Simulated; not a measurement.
The lawrencium ion Lr2+, configuration [Rn] 5f14 7s1. All-electron calculation, non-relativistic Kohn-Sham, exchange-only LDA, spin-polarised, spherical densities, point nucleus; open shells are filled with parallel spins first (spin-orbit coupling, left out, can overturn this in heavy ions); relativity is left out, which matters for an element this heavy. Program: a radial shooting solver on a logarithmic mesh with Libxc functionals.

Normalised radial functions P(r) = r R(r), r in bohr:

r,6p down,5f up,7s down
0.002034,0.0041,0.0000,0.0256
0.002387,0.0055,0.0000,0.0288
0.002801,0.0074,0.0000,0.0323
0.003287,0.0100,0.0000,0.0359
0.003857,0.0133,0.0000,0.0394
0.004527,0.0177,0.0000,0.0427
0.005312,0.0234,0.0000,0.0454
0.006184,0.0303,0.0000,0.0473
0.007257,0.0394,0.0001,0.0480
0.008516,0.0507,0.0001,0.0470
0.009994,0.0645,0.0002,0.0436
0.01173,0.0807,0.0004,0.0373
0.01376,0.0992,0.0008,0.0277
0.01615,0.1193,0.0014,0.0144
0.01895,0.1395,0.0025,-0.0024
0.02224,0.1575,0.0044,-0.0218
0.0261,0.1700,0.0076,-0.0421
0.03063,0.1726,0.0130,-0.0606
0.03566,0.1613,0.0212,-0.0731
0.04185,0.1304,0.0349,-0.0768
0.04911,0.0774,0.0559,-0.0671
0.05763,0.0036,0.0874,-0.0417
0.06762,-0.0834,0.1326,-0.0023
0.07936,-0.1677,0.1942,0.0443
0.09313,-0.2266,0.2733,0.0859
0.1093,-0.2353,0.3673,0.1071
0.1282,-0.1758,0.4676,0.0945
0.1505,-0.0492,0.5581,0.0440
0.1752,0.1078,0.6136,-0.0288
0.2056,0.2592,0.6135,-0.1053
0.2413,0.3317,0.5285,-0.1465
0.2831,0.2762,0.3452,-0.1248
0.3323,0.0902,0.0701,-0.0378
0.3899,-0.1682,-0.2652,0.0833
0.4576,-0.3952,-0.6081,0.1827
0.537,-0.4844,-0.8973,0.2058
0.6302,-0.3782,-1.0822,0.1296
0.7395,-0.0976,-1.1409,-0.0229
0.8678,0.2704,-1.0842,-0.1924
1.01,0.6009,-0.9532,-0.3070
1.186,0.8433,-0.7725,-0.3309
1.391,0.9354,-0.5832,-0.2395
1.633,0.8836,-0.4109,-0.0522
1.916,0.7298,-0.2697,0.1845
2.248,0.5307,-0.1641,0.4112
2.639,0.3386,-0.0917,0.5728
3.096,0.1876,-0.0465,0.6358
3.634,0.0890,-0.0210,0.5982
4.264,0.0355,-0.0083,0.4875
4.964,0.0123,-0.0029,0.3528
5.825,0.0033,-0.0008,0.2178
6.836,0.0007,-0.0002,0.1146
8.022,0.0001,0.0000,0.0503
9.414,0.0000,0.0000,0.0179
11.05,0.0000,0.0000,0.0050

6p down: eigenvalue -41.441 eV, 4 radial nodes at r = 0.0580, 0.158, 0.352, 0.773 bohr, <r> = 1.60 bohr, 90 % of the charge inside 2.31 bohr. 5f up: eigenvalue -37.388 eV, 1 radial node at r = 0.344 bohr, <r> = 0.923 bohr, 90 % of the charge inside 1.44 bohr. 7s down (empty): eigenvalue -13.313 eV, 6 radial nodes at r = 0.0186, 0.0682, 0.166, 0.350, 0.724, 1.69 bohr, <r> = 3.50 bohr, 90 % of the charge inside 5.02 bohr.

The calculation behind this took 0.33 s on one thread (processor not recorded).
